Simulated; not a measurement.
Starting geometry of a relaxation: Ga(Me)Cl (intended: SMILES [CH3][Ga][Cl]), torsions set: Cl6-Ga1-C2-H3 = 0 deg.

```xyz
6

Ga     0.8773    -0.6020     1.0939
C     -0.0540     0.6187    -0.4749
H     -0.9718     0.1128    -0.7700
H      0.6547     0.6244    -1.3006
H     -0.2587     1.6286    -0.1304
Cl    -0.2475    -2.3825     1.5819
```
Charge 0, spin multiplicity 2.

Calculation: B3LYP (VWN5)/def2-TZVP, unrestricted.

After 7 energy evaluations the energy has fallen by 2.65 kcal/mol and the intended bonds are there. The end point (Cs): first-order saddle, 53i cm⁻¹. The set torsions now read 1°. The lowest imaginary mode moves mainly H4, H5, H3.
Displaced along the imaginary mode, the structure relaxes by a further 0.17 kcal/mol and now the bonds are those of the previous point (now against before: another conformation, Cl–Ga–C–H torsions 59/180° against 1/119/122°). The end point (Cs): minimum. The set torsions now read 59°.

Final geometry:
```xyz
6

Ga     0.4941    -0.3475     1.2797
C     -0.0578     0.6033    -0.4326
H     -1.1304     0.4443    -0.5518
H      0.4828     0.1236    -1.2497
H      0.1749     1.6641    -0.3832
Cl     0.0613    -2.5166     1.3019
```

At the end point <S²> = 0.75. Bonds are judged by distance (1.2 times the sum of covalent radii, 1.32 for bridging hydrogen, 1.5 where pieces are held stiffly; atoms across a flat four-ring of two O, N, S or halogen bridges, and doubly bridged s-block atoms, are not joined).
